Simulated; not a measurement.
C₆H₁₅BO₃⁺, that is B(OEt)3 with one electron fewer. Charge 1, multiplicity 2. Geometry PBE-D4/def2-SVP, that of the neutral singlet.

```csv
atom,x (Å),y (Å),z (Å)
B1,0.0452,-0.3683,0.6580
O2,0.5249,-0.0323,-0.5967
C3,-0.1574,-0.1585,-1.8345
C4,-0.5576,-1.5974,-2.1347
H5,-1.0477,0.5112,-1.8723
H6,0.5415,0.2115,-2.6153
H7,-1.0401,-1.6713,-3.1311
H8,0.3324,-2.2587,-2.1310
H9,-1.2711,-1.9833,-1.3776
O10,-1.2691,-0.4778,1.0546
C11,-2.3877,0.1589,0.4620
C12,-2.2727,1.6788,0.4730
H13,-2.5619,-0.2111,-0.5761
H14,-3.2751,-0.1557,1.0523
H15,-3.1884,2.1443,0.0530
H16,-2.1367,2.0514,1.5084
H17,-1.4061,2.0232,-0.1285
O18,0.9646,-0.6320,1.6434
C19,2.3599,-0.6744,1.3620
C20,2.9893,0.7127,1.4002
H21,2.8177,-1.3290,2.1351
H22,2.5397,-1.1444,0.3686
H23,4.0877,0.6463,1.2565
H24,2.5732,1.3512,0.5950
H25,2.7958,1.2047,2.3758
```

Task: Estimate the α-spin orbital energies around the gap (eV) with PBE-D4/def2-TZVP, PBE0-D4/def2-TZVP.

Result: 
```tsv
orbital	PBE-D4/def2-TZVP	PBE0-D4/def2-TZVP
HOMO−5	-13.01	-14.62
HOMO−4	-12.58	-14.05
HOMO−3	-12.19	-13.95
HOMO−2	-12.13	-13.92
HOMO−1	-12.07	-13.49
HOMO	-11.94	-13.29
LUMO	-4.42	-3.40
LUMO+1	-3.91	-3.03
LUMO+2	-3.32	-2.36
LUMO+3	-3.06	-2.16
LUMO+4	-2.77	-1.90
LUMO+5	-2.39	-1.53
β HOMO	-11.75	-12.96
β LUMO	-11.53	-11.30
```

Wall times with 25 atoms in the input: PBE0-D4/def2-TZVP single point, 19 s; PBE-D4/def2-TZVP single point, 21 s. They ran on one NVIDIA H100 GPU, with 2 threads of AMD EPYC 7R13. This isn't a like-for-like benchmark. The hosts and some GPUs were shared, so the times are rough. The program was a development build.
